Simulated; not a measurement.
Results of a calculation; reference values are marked as such.
All-electron atom: No33+ in [Xe] 4f14 5d1 (the NIST ground configuration).

Code: a radial shooting solver on a logarithmic mesh with Libxc functionals. Model: scalar-relativistic Kohn-Sham, BLYP, spin-polarised, spherical densities, finite nucleus; open shells are filled with parallel spins first (spin-orbit coupling, left out, can overturn this in heavy ions); Fermi nuclear charge, rms radius 5.9 fm (estimated from 0.836 A^(1/3) + 0.57 fm).

Energy parts (eV):
| part | energy |
|---|---|
| total | -981211.94 |
| kinetic | 1215659.46 |
| electron-nucleus | -2467417.36 |
| Hartree | 284980.21 |
| exchange-correlation | -14434.25 |

Orbitals (lengths in bohr, moments of r in powers of bohr; <r^-3> diverges for s and p1/2; r(max) is where P^2 peaks):
| orbital | occ. | eigenvalue (eV) | r(max) | <r^-3> | <r> | <r^4> |
|---|---|---|---|---|---|---|
| 1s up | 1 | -150980.8 | 0.006633 | - | 0.01161 | 1.106e-07 |
| 1s down | 1 | -150980.8 | 0.006633 | - | 0.01161 | 1.106e-07 |
| 2s up | 1 | -30246.94 | 0.04084 | - | 0.04869 | 0.00001431 |
| 2s down | 1 | -30246.55 | 0.04084 | - | 0.04869 | 0.00001431 |
| 2p up | 3 | -24290.68 | 0.03612 | 74750 | 0.04691 | 0.00001471 |
| 2p down | 3 | -24290.33 | 0.03612 | 74750 | 0.04691 | 0.00001471 |
| 3s up | 1 | -8624.522 | 0.1165 | - | 0.1260 | 0.0005013 |
| 3s down | 1 | -8624.343 | 0.1165 | - | 0.1260 | 0.0005013 |
| 3p up | 3 | -7007.136 | 0.1220 | 18950 | 0.1327 | 0.0006541 |
| 3p down | 3 | -7006.943 | 0.1220 | 18950 | 0.1327 | 0.0006540 |
| 3d up | 5 | -5826.218 | 0.1003 | 1893 | 0.1214 | 0.0005124 |
| 3d down | 5 | -5825.912 | 0.1003 | 1893 | 0.1214 | 0.0005124 |
| 4s up | 1 | -3031.139 | 0.2575 | - | 0.2686 | 0.009408 |
| 4s down | 1 | -3030.764 | 0.2575 | - | 0.2686 | 0.009406 |
| 4p up | 3 | -2500.193 | 0.2800 | 5358 | 0.2932 | 0.01370 |
| 4p down | 3 | -2499.837 | 0.2800 | 5358 | 0.2932 | 0.01369 |
| 4d up | 5 | -2047.158 | 0.2816 | 501.8 | 0.3012 | 0.01631 |
| 4d down | 5 | -2046.728 | 0.2817 | 501.9 | 0.3012 | 0.01629 |
| 4f up | 7 | -1599.492 | 0.2386 | 118.2 | 0.2872 | 0.01510 |
| 4f down | 7 | -1599.055 | 0.2386 | 118.2 | 0.2871 | 0.01506 |
| 5s up | 1 | -1389.704 | 0.5089 | - | 0.5164 | 0.1197 |
| 5s down | 1 | -1387.777 | 0.5085 | - | 0.5160 | 0.1194 |
| 5p up | 3 | -1197.785 | 0.5615 | 1725 | 0.5680 | 0.1767 |
| 5p down | 3 | -1195.519 | 0.5611 | 1729 | 0.5677 | 0.1765 |
| 5d up | 1 | -1017.867 | 0.6018 | 158.3 | 0.6104 | 0.2426 |
| 5d down | 0 | -1015.478 | 0.6014 | 158.5 | 0.6102 | 0.2426 |

The highest occupied level is 5d up at -1017.9 eV. Spin moment in Bohr magnetons: 1. The spin density at the nucleus is -73.21 e/bohr^3 (1s -1.84, 2s -16.84, 3s 3.24, 4s 11.95, 5s -69.72).

The run behind this took 0.34 s of wall time on one thread (processor not recorded).
